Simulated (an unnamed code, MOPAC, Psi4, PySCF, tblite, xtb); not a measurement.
Dimer C2H6Mg ··· CO (SMILES [CH3][Mg][CH3] and [C-]#[O+]), singlet at R = 2.50 Å between the centres of mass, closest contact 2.25 Å (lowest of the rigid-body minima from ten starts at GFN2-xTB). Geometry in Å and degrees:

```
Mg
C 1 2.0932
H 2 1.0942 1 111.80
H 2 1.0942 3 107.06 1 -122.75
H 2 1.0942 3 107.06 4 -114.52
C 1 2.0932 5 157.87 2 -180.00
H 6 1.0941 1 111.81 5 40.09
H 6 1.0942 7 107.07 1 122.76
H 6 1.0942 7 107.06 8 114.52
C 1 2.2458 2 94.78 3 101.08
O 10 1.1249 1 106.01 2 -88.28
```

Levels of theory: GFN2-xTB (tblite); SAPT0/jun-cc-pVDZ, frozen core (Psi4); PBE/def2-TZVP, counterpoise-corrected (Psi4); PBE-D3(BJ)/def2-TZVP, counterpoise-corrected (Psi4); wB97X-D/def2-TZVP, counterpoise-corrected (Psi4); HF/aug-cc-pVTZ, counterpoise-corrected (Psi4); MP2/aug-cc-pVTZ = DF-MP2/aug-cc-pVTZ, frozen core, counterpoise-corrected run with Psi4 1.11; SCS-MP2/aug-cc-pVTZ = DF-SCS-MP2/aug-cc-pVTZ, frozen core, counterpoise-corrected (Psi4 1.11); RHF/aug-cc-pVDZ, counterpoise-corrected (unnamed code); MP2/aug-cc-pVDZ = MP2 on RHF/aug-cc-pVDZ, frozen core, counterpoise-corrected (unnamed code); CCSD/aug-cc-pVDZ = CCSD on RHF/aug-cc-pVDZ, frozen core, counterpoise-corrected (unnamed code); CCSD(T)/aug-cc-pVDZ = CCSD(T) on RHF/aug-cc-pVDZ, frozen core, counterpoise-corrected (unnamed code); PM3, restricted, heats of formation (MOPAC); AM1, restricted, heats of formation (MOPAC); GFN1-xTB (xtb); RKS-B3LYP/6-31G* = PySCF with restricted B3LYP/6-31G*, spherical d, no counterpoise correction; RHF/6-31G* = restricted Hartree-Fock/6-31G*, spherical d, no counterpoise correction (PySCF 2.14.0); RKS-B3LYP/6-311+G** = restricted B3LYP/6-311+G**, spherical d, no counterpoise correction (PySCF); RKS-BP86/6-31G* = restricted BP86/6-31G*, spherical d, no counterpoise correction (PySCF).

**Question.** What interaction energy does each level give?

**Answer.** 
```tsv
method	E_int / kJ/mol
GFN2-xTB	-82.32
GFN1-xTB	-57.50
AM1	-50.03
PM3	5.07
PBE-D3(BJ)/def2-TZVP	15.14
RKS-BP86/6-31G*	16.05
PBE/def2-TZVP	22.08
RKS-B3LYP/6-31G*	24.47
wB97X-D/def2-TZVP	31.99
MP2/aug-cc-pVTZ	34.60
RKS-B3LYP/6-311+G**	39.87
SCS-MP2/aug-cc-pVTZ	40.25
MP2/aug-cc-pVDZ	41.27
SAPT0/jun-cc-pVDZ	42.28
CCSD(T)/aug-cc-pVDZ	43.32
CCSD/aug-cc-pVDZ	46.94
RHF/6-31G*	55.64
HF/aug-cc-pVTZ	62.37
RHF/aug-cc-pVDZ	64.26
```
